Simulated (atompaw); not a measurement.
erbium (Er): variants of one PAW (atompaw) potential

Base potential:

* Element: erbium
* Generator: atompaw 4.2.0.5
* Type: PAW
* Functional: LDA (PW92)
* Relativity: scalar-relativistic
* Frozen core: [Kr] 4d10 5s2
* Valence charge: 20
* Reference configuration: 4f12 5p6 5d0 6s1.5 6p0 (charge +0.5)
* Partial waves: 6s (bound): rc 3.00 bohr; 6s channel at 2.85 Ry: rc 3.00 bohr; 5p (bound): rc 2.50 bohr; 6p (bound, empty): rc 2.40 bohr; 5d (bound, empty): rc 2.80 bohr; 5d channel at 1.35 Ry: rc 3.00 bohr; 4f (bound): rc 0.85 bohr; 4f channel at -0.1 Ry: rc 0.85 bohr
* Local potential: bessel scheme, radius 2.50 bohr
* Core correction: smooth core density matched at 1.70 bohr
* Augmentation charge: besselshape compensation charge, radius 2.90 bohr; PAW radius 3.00 bohr; waves and projectors: custom rrkj gramschmidtortho

All-electron outer shells of the reference configuration (LDA (PW92), scalar-relativistic, ld1.x):

```json
{"shell": "4d", "level (eV)": "-168.37", "outermost node (bohr)": "0.25", "outermost maximum (bohr)": "0.51"}
{"shell": "5s", "level (eV)": "-55.24", "outermost node (bohr)": "0.60", "outermost maximum (bohr)": "1.11"}
{"shell": "5p", "level (eV)": "-29.73", "outermost node (bohr)": "0.65", "outermost maximum (bohr)": "1.28"}
{"shell": "6s", "level (eV)": "-6.57", "outermost node (bohr)": "1.51", "outermost maximum (bohr)": "3.22"}
{"shell": "4f", "level (eV)": "-6.53", "outermost node (bohr)": "–", "outermost maximum (bohr)": "0.51"}
{"shell": "5d", "level (eV)": "-3.86", "outermost node (bohr)": "0.73", "outermost maximum (bohr)": "2.05"}
{"shell": "6p", "level (eV)": "-3.30", "outermost node (bohr)": "1.85", "outermost maximum (bohr)": "4.34"}
```

Cutoffs, loose and tight: the cutoffs (Ry, on a coarse ladder) from which the occupation-weighted sum of valence levels, in a spherical-Bessel basis at the reference potential, stays within 10 and 1 mRy of its value at 400 Ry. They see the waves, projectors and local potential, not the compensation charge or the core. A dash means not determined.

A true bound ghost makes a file unfit for plane-wave use even where its test errors are small: the radial tests pick states by their node count and pass the ghost by.

```tsv
change	outcome	cutoff, loose	cutoff, tight	bound ghosts
base	generated	300 Ry	over 300 Ry	none
all radii scaled by about 0.73 (s 2.20, p 1.84, d 2.06, f 0.62 bohr); local potential bessel scheme, radius 1.84 bohr; augmentation besselshape compensation charge, radius 2.12 bohr; PAW radius 2.20 bohr; waves and projectors: custom rrkj gramschmidtortho; core correction smooth core density matched at 1.24 bohr	generated	over 300 Ry	over 300 Ry	s
all radii scaled by about 0.82 (s 2.46, p 2.06, d 2.30, f 0.70 bohr); local potential bessel scheme, radius 2.06 bohr; augmentation besselshape compensation charge, radius 2.38 bohr; PAW radius 2.46 bohr; waves and projectors: custom rrkj gramschmidtortho; core correction smooth core density matched at 1.40 bohr	failed: atompaw: The overlap operator has at least one negative eigenvalue!	–	–	–
all radii scaled by about 0.88 (s 2.64, p 2.20, d 2.46, f 0.74 bohr); local potential bessel scheme, radius 2.20 bohr; augmentation besselshape compensation charge, radius 2.54 bohr; PAW radius 2.64 bohr; waves and projectors: custom rrkj gramschmidtortho; core correction smooth core density matched at 1.50 bohr	generated	over 300 Ry	over 300 Ry	s
all radii scaled by about 0.93 (s 2.80, p 2.32, d 2.60, f 0.80 bohr); local potential bessel scheme, radius 2.32 bohr; augmentation besselshape compensation charge, radius 2.70 bohr; PAW radius 2.80 bohr; waves and projectors: custom rrkj gramschmidtortho; core correction smooth core density matched at 1.58 bohr	generated	over 300 Ry	over 300 Ry	none
all radii scaled by about 1.10 (s 3.30, p 2.74, d 3.08, f 0.94 bohr); local potential bessel scheme, radius 2.74 bohr; augmentation besselshape compensation charge, radius 3.18 bohr; PAW radius 3.30 bohr; waves and projectors: custom rrkj gramschmidtortho; core correction smooth core density matched at 1.86 bohr	generated	230 Ry	over 300 Ry	none
all radii scaled by about 1.16 (s 3.50, p 2.90, d 3.26, f 0.98 bohr); local potential bessel scheme, radius 2.90 bohr; augmentation besselshape compensation charge, radius 3.38 bohr; PAW radius 3.50 bohr; waves and projectors: custom rrkj gramschmidtortho; core correction smooth core density matched at 1.98 bohr	generated	230 Ry	over 300 Ry	none
```

(1) What comes out with this change to the base: all radii scaled by about 1.30 (s 3.90, p 3.24, d 3.64, f 1.10 bohr); local potential bessel scheme, radius 3.24 bohr; augmentation besselshape compensation charge, radius 3.76 bohr; PAW radius 3.90 bohr; waves and projectors: custom rrkj gramschmidtortho; core correction smooth core density matched at 2.20 bohr?

(2) What comes out with this change to the base: all radii scaled by about 1.03 (s 3.10, p 2.58, d 2.90, f 0.88 bohr); local potential bessel scheme, radius 2.58 bohr; augmentation besselshape compensation charge, radius 3.00 bohr; PAW radius 3.10 bohr; waves and projectors: custom rrkj gramschmidtortho; core correction smooth core density matched at 1.76 bohr?

(3) What comes out with this change to the base: all radii scaled by about 1.22 (s 3.66, p 3.04, d 3.40, f 1.04 bohr); local potential bessel scheme, radius 3.04 bohr; augmentation besselshape compensation charge, radius 3.52 bohr; PAW radius 3.66 bohr; waves and projectors: custom rrkj gramschmidtortho; core correction smooth core density matched at 2.06 bohr?

Results:

(1) outcome: generated; cutoff, loose: 160 Ry; cutoff, tight: 260 Ry; bound ghosts: none.

(2) outcome: generated; cutoff, loose: 260 Ry; cutoff, tight: over 300 Ry; bound ghosts: none.

(3) outcome: generated; cutoff, loose: 200 Ry; cutoff, tight: 300 Ry; bound ghosts: none.

Reading the sweep of the scale of all radii (base = 1) (base included, trends over the rows without a ghost): The loose cutoff falls from 300 Ry at 1 to 160 Ry at 1.3. A larger radius leaves more room for a smooth pseudo-wave, so fewer plane waves are needed; a smaller one forces it to follow the all-electron wave where it bends sharply. Bound ghosts are found at 0.73, 0.88. The generation fails at 0.82.

Time and hardware: 10 timed runs behind this (1 unconverged or failed) lasted 11 to 12 s of wall time each (median 12 s), on one thread (processor not recorded).
